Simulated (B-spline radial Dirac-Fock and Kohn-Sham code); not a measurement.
Cf³²⁺: scattering cross sections and density moments

System: californium as Cf³²⁺, [Kr] 4d10 4f14 5s2 5p4.

The computed values come from an atomic code on a B-spline grid: Dirac-Fock orbitals of the configuration average with a finite nucleus.

| Item | Value |
| --- | --- |
| Sum of ⟨r⟩ | 16.19 bohr |
| Sum of ⟨r²⟩ | 6.201 bohr² |
| Sum of ⟨1/r⟩ | 848.95 per bohr |
| Langevin diamagnetic susceptibility | -4.91 × 10⁻⁶ cm³/mol |
| Lamb shielding (α²/3)Σ⟨1/r⟩ | 15070 ppm |

Coherent scattering is the Thomson cross section weighted by f₀², without anomalous dispersion; incoherent scattering is Klein-Nishina weighted by S. The Lamb formula is the non-relativistic shielding expression. Electron correlation is left out.

```csv
hν (keV),coherent (b),incoherent (b),incoherent per electron (b)
8.0478,2247,3.865,0.0586
10,2008,5.233,0.0793
17.4793,1270,9.902,0.150
20,1098,11.21,0.170
50,332.9,20.54,0.311
200,34.15,23.41,0.355
500,6.457,18.22,0.276
1000,1.726,13.67,0.207
```

Incoherent scattering overtakes coherent scattering between 200 and 500 keV.
